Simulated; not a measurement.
A set of 12 reactions (redistribution), with CCSD(T)/CBS values in kJ/mol:

```
                                                                                               reaction      ΔE
    `[NH2][Al]([OH])[F]` + `[F][Sn]([Cl])([Cl])[Cl]` → `[OH][Al]([F])[Cl]` + `[NH2][Sn]([F])([Cl])[Cl]`    -0.5
                                                        `PO[AsH2]` + `COB(F)F` → `CO[AsH2]` + `FB(F)OP`     4.7
                     `[F][AlH][PH2]` + `NC([SiH3])[SiH2]Cl` → `[NH2][Al]([F])[PH2]` + `[SiH3]C[SiH2]Cl`  -203.7
            `[SiH3][SnH2][Cl]` + `O=C=[N][Ga]([Cl])[Cl]` → `O=C=[N][SnH2][Cl]` + `[SiH3][Ga]([Cl])[Cl]`    18.9
                                                `F[SiH](F)S` + `N[SiH2]CF` → `N[SiH](F)S` + `FC[SiH2]F`    -7.0
                                          `CB(F)C=O` + `CO[SiH2][SiH3]` → `O=CB(F)[SiH3]` + `CO[SiH2]C`    23.7
                      `N[SiH]1NC[SiH2]1` + `CS[SiH](F)[SiH3]` → `[SiH3][SiH]1NC[SiH2]1` + `CS[SiH](N)F`   -10.5
                                        `C[S][SbH2]` + `N[SiH2][GeH3]` → `N[SiH2][SbH2]` + `C[S][GeH3]`   -19.3
                          `[Cl][GeH2][GeH3]` + `B[Si](F)(F)F` → `F[Si](F)(F)[GeH3]` + `[BH2][GeH2][Cl]`     7.6
                                                `[F][Al]([F])[I]` + `BC#N` → `N#[C][Al]([F])[F]` + `BI`    59.6
                                     `BS[SiH](C)Cl` + `[SH][GaH][Cl]` → `C[SiH](S)Cl` + `B[S][GaH][Cl]`     6.1
`C[N](C)[Hf]([SeH])([N](C)C)[N](C)C` + `[SnH3][I]` → `C[N](C)[Hf]([I])([N](C)C)[N](C)C` + `[SeH][SnH3]`   -27.1
```

Computed with an electronic-structure code on PBE0-D4/def2-TZVP structures; ΔE is electronic, products minus reactants. CCSD(T)/CBS adds triple-zeta CCSD(T) − MP2 to the extrapolated MP2 energy (def2 sets, frozen cores). This one scheme is used for every species. DFT in def2-TZVPP. def2 core potentials past Kr. For As, Ga, Ge, Hf, I, Sb, Se, Sn outer-core shells are correlated without core-valence functions, which leaves a few kJ/mol of doubt a bond. Scalar relativity is left out up to krypton. Each species was taken in one conformer, which may not be the lowest.

Question: Give the mean, mean absolute and largest difference (level minus CCSD(T)/CBS, kJ/mol) for: r2SCAN-D4, B2PLYP, r2SCAN, PBE0, HF/def2-TZVPP, MP2/def2-TZVPP, SCS-MP2/def2-TZVPP, CCSD/def2-TZVPP, CCSD(T)/def2-TZVPP, HF/def2-QZVPP, MP2/def2-QZVPP, SCS-MP2/def2-QZVPP, HF/CBS(def2), CCSD/CBS(def2). (An estimate is asked.)

Answer: The calculation gave: 
| level | mean | mean absolute | largest |
| --- | --- | --- | --- |
| r2SCAN-D4 | 0.8 | 1.6 | 6.0 |
| B2PLYP | 0.3 | 1.3 | 2.8 |
| r2SCAN | 0.8 | 1.7 | 5.9 |
| PBE0 | 1.7 | 2.1 | 7.8 |
| HF/def2-TZVPP | 1.0 | 4.4 | 13.3 |
| MP2/def2-TZVPP | -1.5 | 3.1 | -6.8 |
| SCS-MP2/def2-TZVPP | -1.0 | 2.4 | -4.3 |
| CCSD/def2-TZVPP | -0.6 | 2.1 | 4.6 |
| CCSD(T)/def2-TZVPP | -0.9 | 2.3 | -6.1 |
| HF/def2-QZVPP | 1.4 | 4.5 | 13.9 |
| MP2/def2-QZVPP | -0.9 | 2.0 | -5.8 |
| SCS-MP2/def2-QZVPP | -0.4 | 1.5 | -3.5 |
| HF/CBS(def2) | 1.4 | 4.5 | 13.9 |
| CCSD/CBS(def2) | 0.3 | 1.0 | 2.9 |

The largest T1 diagnostic in the set is 0.015, for `O=CB(F)[SiH3]` (customary mark 0.02).

CCSD(T)/CBS is a level of theory with its own doubt, and the functionals carry their triple-zeta basis error, so these figures describe this set and don't rank the functionals.

Wall-clock times of runs on species here (4 to 30 atoms): PBE0-D4/def2-TZVPP single point (48 runs), 0.55 to 8 s each on 2 to 11 threads, plus one NVIDIA H100 GPU for 2 of the runs; r2SCAN-D4/def2-TZVPP single point (48 runs), 1.4 to 8.1 s each on 2 to 11 threads, plus one NVIDIA H100 GPU for 2 of the runs; CCSD(T)/def2-QZVPP single point (5 runs), 3 to 22 s each on 2 to 4 threads, plus one NVIDIA H100 GPU for 3 of the runs; PBE0-D4/def2-TZVP relaxation (48 runs), 3.9 s to 7.2 min each on 2 to 11 threads, plus one NVIDIA H100 GPU for 3 of the runs; CCSD(T)/def2-TZVPP single point (48 runs), 1.7 s to 16 min each on 2 to 11 threads, plus one NVIDIA H100 GPU for 6 of the runs; PBE0-D4/def2-TZVP vibrational analysis (41 runs), 7.5 s to 3.7 min each on 2 to 4 threads, plus one NVIDIA H100 GPU for one of the runs. They ran on various AMD EPYC, Arm Neoverse and Intel Xeon processors (where recorded). Some hosts and some GPUs were shared with other jobs. The program was a development build.
